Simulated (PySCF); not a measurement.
thiourea (CH$_{4}$N$_{2}$S), singlet, at a GFN2-xTB geometry.

The PySCF input:
```python
from pyscf import gto, scf, cc

mol = gto.Mole()
mol.atom = '''
    N     0.840639   -1.218680   -0.435214
    C    -0.073408   -0.307839   -0.026714
    N    -1.313796   -0.765520    0.263029
    S     0.307158    1.288079    0.111777
    H     0.675146   -2.205044   -0.319917
    H     1.794862   -0.906658   -0.493762
    H    -1.603464   -1.687889   -0.017904
    H    -2.028531   -0.073239    0.408728
'''
mol.basis = '3-21g'
mol.charge = 0
mol.spin = 0
mol.verbose = 3
mol.build()

mf = scf.RHF(mol)
mf.kernel()

mycc = cc.CCSD(mf)
mycc.iterative_damping = 0.8
mycc.kernel()
et = mycc.ccsd_t()
print('E(CCSD(T)) = %.10f' % (mycc.e_tot + et))
```

Problem. What does this run give for the SCF-reference Mulliken (on the basis functions themselves) charges in atom order, T1 diagnostic, number of basis functions, SCF-reference dipole moment, nuclear repulsion energy, MP2 correlation energy?

Solution. 
```
Property                                                                                                                                             Result
--------------------------------------------------------------------------------  -------------------------------------------------------------------------
SCF-reference Mulliken (on the basis functions themselves) charges in atom order  N1 -0.87, C2 0.32, N3 -0.87, S4 -0.05, H5 0.35, H6 0.39, H7 0.35, H8 0.39
T1 diagnostic                                                                                                                                         0.012
number of basis functions                                                                                                                                48
SCF-reference dipole moment                                                                                                                          6.01 D
nuclear repulsion energy                                                                                                                        158.6415 Eh
MP2 correlation energy                                                                                                                           -0.3616 Eh
```
